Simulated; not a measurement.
**Nudged elastic band run: CuC18**

Input file:

```yaml
crystal:
  lattice:
    - [7.398, 0.0, 0.0]
    - [-3.699, 6.406856, 0.0]
    - [0.0, 0.0, 13.0]
  atoms:
    - { symbol: C, position: [-0.00154588, -0.00583202, 0.07868474] }
    - { symbol: C, position: [0.21993569, 0.10643248, 0.07547676] }
    - { symbol: C, position: [-0.00150949, 0.33096258, 0.07901322] }
    - { symbol: C, position: [0.21996784, 0.44027755, 0.07565361] }
    - { symbol: C, position: [-0.00254963, 0.66205773, 0.07456015] }
    - { symbol: C, position: [0.2194927, 0.77311066, 0.0749277] }
    - { symbol: C, position: [0.3305534, -0.00485961, 0.07456601] }
    - { symbol: C, position: [0.55227007, 0.1063982, 0.07556645] }
    - { symbol: C, position: [0.33070701, 0.32867889, 0.07546581] }
    - { symbol: C, position: [0.55283049, 0.43978503, 0.0751739] }
    - { symbol: C, position: [0.33052978, 0.66210106, 0.07462127] }
    - { symbol: C, position: [0.55230765, 0.77264433, 0.07561237] }
    - { symbol: C, position: [0.66161726, -0.00588318, 0.07898083] }
    - { symbol: C, position: [0.88621992, 0.10638348, 0.08587511] }
    - { symbol: C, position: [0.66390407, 0.32872064, 0.07542082] }
    - { symbol: C, position: [0.88616573, 0.44032079, 0.07561812] }
    - { symbol: C, position: [0.66393635, 0.66188789, 0.07547633] }
    - { symbol: C, position: [0.88616323, 0.7726436, 0.07547488] }
    - { symbol: Cu, position: [0.882934, 0.10925439, 0.24383233], spin: 0.08 }
magnetization:
  spin_polarized: true
basis:
  ecutwfc: 420.0
kpoints:
  mp_grid: { grid: [2, 2, 1] }
hamiltonian:
  xc: pbe
scf:
  occupations: { method: gaussian, width: 0.02 }
  lower_state_search: "off"
neb:
  images: 5
  f_tol: 0.03
  initial_path: idpp
  max_iterations: 19
  optimiser: fire
  final_atoms:
    - { symbol: C, position: [-0.00254963, -0.00460894, 0.07456015] }
    - { symbol: C, position: [0.2194927, 0.10644399, 0.0749277] }
    - { symbol: C, position: [-0.00154588, 0.32750131, 0.07868474] }
    - { symbol: C, position: [0.21993569, 0.43976581, 0.07547676] }
    - { symbol: C, position: [-0.00150949, 0.66429591, 0.07901322] }
    - { symbol: C, position: [0.21996784, 0.77361088, 0.07565361] }
    - { symbol: C, position: [0.33052978, -0.00456561, 0.07462127] }
    - { symbol: C, position: [0.55230765, 0.10597766, 0.07561237] }
    - { symbol: C, position: [0.3305534, 0.32847372, 0.07456601] }
    - { symbol: C, position: [0.55227007, 0.43973153, 0.07556645] }
    - { symbol: C, position: [0.33070701, 0.66201222, 0.07546581] }
    - { symbol: C, position: [0.55283049, 0.77311836, 0.0751739] }
    - { symbol: C, position: [0.66393635, -0.00477878, 0.07547633] }
    - { symbol: C, position: [0.88616323, 0.10597693, 0.07547488] }
    - { symbol: C, position: [0.66161726, 0.32745015, 0.07898083] }
    - { symbol: C, position: [0.88621992, 0.43971681, 0.08587511] }
    - { symbol: C, position: [0.66390407, 0.66205397, 0.07542082] }
    - { symbol: C, position: [0.88616573, 0.77365412, 0.07561812] }
    - { symbol: Cu, position: [0.882934, 0.44258772, 0.24383233] }
  order_check: false
```

Launched with:

```bash
$ dft run input.yaml --threads 2 --pin off --max-ram 5120MiB --backend cpu --events-out ev --progress --plain --runs-dir out
```

Output, in part (warnings, iteration lines):

```
NEB end point (image 0): max|allowed force component| = 1.093e-2 eV/Å (the criterion of neb.relax_end_points is 1.000e-2)
NEB end point (image 6): max|allowed force component| = 1.091e-2 eV/Å (the criterion of neb.relax_end_points is 1.000e-2)
NEB iter   1: max|band force component| = 1.252e0 eV/Å  barrier→ = 0.2523 eV  barrier← = 0.2523 eV  Δτ_max = 0.0191 Å  (184 SCF iters)
NEB iter   2: max|band force component| = 1.035e0 eV/Å  barrier→ = 0.2202 eV  barrier← = 0.2202 eV  Δτ_max = 0.0336 Å  (62 SCF iters)
NEB iter   3: max|band force component| = 6.360e-1 eV/Å  barrier→ = 0.1876 eV  barrier← = 0.1876 eV  Δτ_max = 0.0411 Å  (63 SCF iters)
NEB iter   4: max|band force component| = 4.552e-1 eV/Å  barrier→ = 0.1628 eV  barrier← = 0.1628 eV  CI = image 3  Δτ_max = 0.0407 Å  (68 SCF iters)
NEB iter   5: max|band force component| = 4.787e-1 eV/Å  barrier→ = 0.1484 eV  barrier← = 0.1484 eV  CI = image 3  Δτ_max = 0.0340 Å  (84 SCF iters)
NEB iter   6: max|band force component| = 4.947e-1 eV/Å  barrier→ = 0.1283 eV  barrier← = 0.1283 eV  CI = image 3  Δτ_max = 0.0396 Å  (93 SCF iters)
NEB iter   7: max|band force component| = 4.790e-1 eV/Å  barrier→ = 0.1032 eV  barrier← = 0.1032 eV  CI = image 3  Δτ_max = 0.0513 Å  (89 SCF iters)
NEB iter   8: max|band force component| = 3.880e-1 eV/Å  barrier→ = 0.0760 eV  barrier← = 0.0760 eV  CI = image 3  Δτ_max = 0.0072 Å  (93 SCF iters)
Error: did not converge after 100 iterations: dr2 = 7.93e-6 (threshold 1.00e-7), under the density mixer `msr1`, which `scf.mixing.algorithm: auto` chose by the deck's other keys (type `scf.mixing.algorithm: msr1` to keep it); raise `scf.max_iter`, which need not help a stalled SCF, or adjust the …
```

The run ended unconverged. The band didn't meet its force threshold, so its energies are provisional: the largest band force was still 0.39 eV/Å, and over the last iterations the top moved between 0.08 and 0.13 eV. Limits of this set-up: coarse k mesh, slab without dipole correction.

Final band (atoms are numbered from 1 in the order of the input):

```csv
image,path coordinate (Å),energy (eV),C14–Cu19 (Å),C16–Cu19 (Å)
0,0.00,0.000,2.05,3.27
1,0.43,0.018,2.07,2.98
2,0.85,0.062,2.32,2.76
3,1.27,0.076,2.61,2.56
4,1.68,0.059,2.80,2.28
5,2.10,0.017,3.03,2.06
6,2.53,0.000,3.32,2.05
```

The run took 19 min on 2 threads of Arm Neoverse V1 (shared host), peak memory 2.1 GiB.
